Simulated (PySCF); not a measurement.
Unrelated species, one level of theory. Method: TDDFT PBE0/def2-SVPD, vertical, gas phase, core orbitals frozen in the response in PySCF 2.14.0, density-fitted response routines. Geometries: PBE0-D3(BJ)/def2-SVP; one conformer of each isolated species. Triplets are in the Tamm–Dancoff approximation. 'Strongest' means the level of largest summed f among the lowest 10 singlets; it needn't be the same kind of state in each. Atoms past krypton carry core potentials; spin–orbit coupling is left out.

**Question.** Rank by computed LUMO energy, lowest first.
A. `OB(O)[C@]12C[C@](Br)(C1)C2`
B. `[H]/N=C\C=O`
C. `C[NH][AlH][CH3]`
D. `C=C1C=C1F`
E. `C=[CH][Ru+]1234(<-[C-]#[O+])(<-[C-]#[O+])<-[cH]5[cH]->1[cH]->2[cH-]->3[cH]->45`

**Answer.** B (-2.85 eV), E (-0.87 eV), A (-0.55 eV), D (-0.39 eV), C (-0.27 eV).

```json
{"SMILES": "[H]/N=C\\C=O", "LUMO (eV)": "-2.85", "strongest (eV)": "6.53", "first f ≥ 0.01 (nm)": "190", "α (au)": "35.0", "gap (eV)": "5.18", "S1 (eV)": "3.21", "S1 mainly": "H→L (97%)"}
{"SMILES": "C=[CH][Ru+]1234(<-[C-]#[O+])(<-[C-]#[O+])<-[cH]5[cH]->1[cH]->2[cH-]->3[cH]->45", "LUMO (eV)": "-0.87", "strongest (eV)": "5.28", "first f ≥ 0.01 (nm)": "271", "α (au)": "138.5", "gap (eV)": "5.73", "S1 (eV)": "4.20", "S1 mainly": "H→L (88%)"}
{"SMILES": "OB(O)[C@]12C[C@](Br)(C1)C2", "LUMO (eV)": "-0.55", "strongest (eV)": "6.95", "first f ≥ 0.01 (nm)": "178", "α (au)": "100.3", "gap (eV)": "7.01", "S1 (eV)": "6.41", "S1 mainly": "H→L+1 (53%)"}
{"SMILES": "C=C1C=C1F", "LUMO (eV)": "-0.39", "strongest (eV)": "7.30", "first f ≥ 0.01 (nm)": "259", "α (au)": "47.5", "gap (eV)": "5.88", "S1 (eV)": "4.80", "S1 mainly": "H→L (97%)"}
{"SMILES": "C[NH][AlH][CH3]", "LUMO (eV)": "-0.27", "strongest (eV)": "5.53", "first f ≥ 0.01 (nm)": "224", "α (au)": "63.5", "gap (eV)": "6.43", "S1 (eV)": "5.53", "S1 mainly": "H→L (98%)"}
```

H and L stand for HOMO and LUMO.

- `[H]/N=C\C=O`: Löwdin shares by element: HOMO oxygen 29%, nitrogen 28%, carbon 27% (atoms not listed hold the other 16%); LUMO carbon 46%, nitrogen 24%, oxygen 23%.
- `C=[CH][Ru+]1234(<-[C-]#[O+])(<-[C-]#[O+])<-[cH]5[cH]->1[cH]->2[cH-]->3[cH]->45`: for S1 the Löwdin share of ruthenium is 32% in HOMO and 27% in LUMO.
- `OB(O)[C@]12C[C@](Br)(C1)C2`: Löwdin shares by element: HOMO (one of a set within 0.03 eV) bromine 78%, carbon 15% or more; LUMO oxygen 36%, boron 33%, hydrogen 13% or more (atoms not listed hold the other 19%).
- `C=C1C=C1F`: Löwdin shares by element: HOMO carbon 88%; LUMO carbon 78% or more, hydrogen 10% or more.
- `C[NH][AlH][CH3]`: Löwdin shares by element: HOMO nitrogen 60%, carbon 14% or more, aluminium 9%, hydrogen 5% or more; LUMO aluminium 58%, hydrogen 13% or more, carbon 11% or more, nitrogen 11%.

Cost: 5 timed runs behind this (TDDFT PBE0/def2-SVPD; inputs of 7 to 20 atoms) took 21 s to 12 min of wall time each (median 22 s), on one thread of various Arm Neoverse and Intel Xeon processors (where recorded). Some hosts were shared, so the times are rough.
